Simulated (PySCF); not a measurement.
**Diatomics of Mg with the sixth-period p block**

PBE0 with double-zeta basis sets in PySCF, for the lowest determinant that a PBE0 search found; no spin–orbit coupling. De refers to high-spin ground-configuration atoms. A positive dipole means M(−)Mg(+).

```json
{"M": "Tl", "basis": "def2-SVP", "state (unpaired electrons)": "doublet (π ↑)", "Re (Å)": "3.038", "ωe (cm⁻¹)": "142", "De (eV)": "0.41", "μ (D)": "0.69"}
{"M": "Pb", "basis": "def2-SVP", "state (unpaired electrons)": "triplet (π ↑↑)", "Re (Å)": "2.833", "ωe (cm⁻¹)": "202", "De (eV)": "0.85", "μ (D)": "2.55"}
{"M": "Bi", "basis": "def2-SVP", "state (unpaired electrons)": "quartet (σ ↑, π ↑↑)", "Re (Å)": "2.961", "ωe (cm⁻¹)": "183", "De (eV)": "0.55", "μ (D)": "0.80"}
{"M": "At", "basis": "def2-SVP", "state (unpaired electrons)": "doublet (σ ↑)", "Re (Å)": "2.703", "ωe (cm⁻¹)": "279", "De (eV)": "2.04", "μ (D)": "3.00"}
```

The shortest bond is that of MgAt (2.703 Å), the longest that of MgTl (3.038 Å). MgAt is bound most strongly (2.04 eV) and MgTl least (0.41 eV).

The state changes along the series, so neighbouring rows are not always alike in their bonding.

Weak bonds: MgTl. Basis-set superposition, not corrected here, can be much of De in a small basis, most of all at correlated wavefunction levels. Functionals without a dispersion term scatter widely for such bonds, and LDA overbinds them. These are scalar-relativistic numbers at best; spin–orbit coupling would shift them, the dissociation energy most. States were picked by a PBE0 search and need not be the measured ground states.
